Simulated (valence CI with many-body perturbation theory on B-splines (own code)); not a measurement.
Fr⁵⁴⁺: what the settings do

Computed by configuration interaction combined with many-body perturbation theory (CI+MBPT): five valence electrons over a frozen Dirac-Fock core [Ar] 3d10, a basis of 6 s, 6 p, 5 d, 3 f, 1 g functions for each j, with the one-electron correlation potential Σ1 (screened to all orders), the two-electron term Σ2, the three-electron term Σ3, Breit, model QED; selected single and double excitations, second order for the rest, scaled by the run's own slope (own B-spline code, finite nucleus).

The last digits are not significant, and no measured levels were compared; by estimate large intervals hold to a few tenths of a per cent, small ones and those within an open d or f shell to about a per cent. Among the levels kept, up to 390 cm⁻¹ of a level comes from second order outside the variational space, and about a tenth of that is noise between levels of different J, which matters for small intervals.

The reference run has the lowest level (4s^2 4p1/2^2 4p3/2) J=3/2 and an ionisation energy of 3259.32 eV. Its largest variational space holds 10000 state functions.

Levels are named by their leading jj configuration (3d3/2^4 stands for four electrons in 3d with j = 3/2), which in mixed levels can hold well under half, so a name can repeat and another be missing. Letters in brackets count levels of one name in rising energy.

Changed runs:
A. natural orbitals for correlation on → off
B. QED terms on → off
C. correlating orbitals by l 3 3 3 2 1 → 4 4 0 0 0
D. factor on the speed of light 1 → 0.9 (bad on purpose)

Excitation energies of the reference run in cm⁻¹, and shifts in cm⁻¹:

```csv
Level,Reference,A,B,C,D
(4s^2 4p1/2^2 4d3/2) J=3/2,1624140,+184,+4416,+1125,+24781
(4s^2 4p1/2 4p3/2^2) J=3/2,1776010,-433,-1368,-327,+622213
(4s^2 4p1/2 4p3/2^2) J=5/2,1830810,-115,-1353,+292,+621179
(4s^2 4p1/2 4p3/2^2) J=1/2,1901220,+170,-1352,+645,+622255
(4s^2 4p1/2^2 4d5/2) J=5/2,2079010,+207,+3555,+1361,+124032
(4s 4p1/2^2 4p3/2^2) J=5/2,2857370,-523,+17295,-281,+678724
(4s 4p1/2^2 4p3/2^2) J=1/2,3012060,-9.3,+17077,+470,+681412
(4s 4p1/2^2 4p3/2^2) J=3/2,3028000,-111,+16458,+410,+678607
(4s^2 4p1/2 4p3/2 4d3/2) J=5/2 [a],3389950,-301,+3046,+657,+645314
(4s^2 4p1/2 4p3/2 4d3/2) J=3/2 [a],3397580,-402,+3247,+476,+647031
(4s^2 4p1/2 4p3/2 4d3/2) J=1/2 [a],3398350,-457,+3067,+376,+646288
(4s^2 4p1/2 4p3/2 4d3/2) J=7/2,3447070,+112,+3008,+1681,+645390
Ionisation energy (eV),3259.32,-0.21,+0.35,-0.21,+12.30
```

Cost: 5 timed runs behind this needed 23 to 36 s of wall time each (median 35 s), on one thread of Arm Neoverse V1. The hosts were shared with other jobs, which can slow a run.
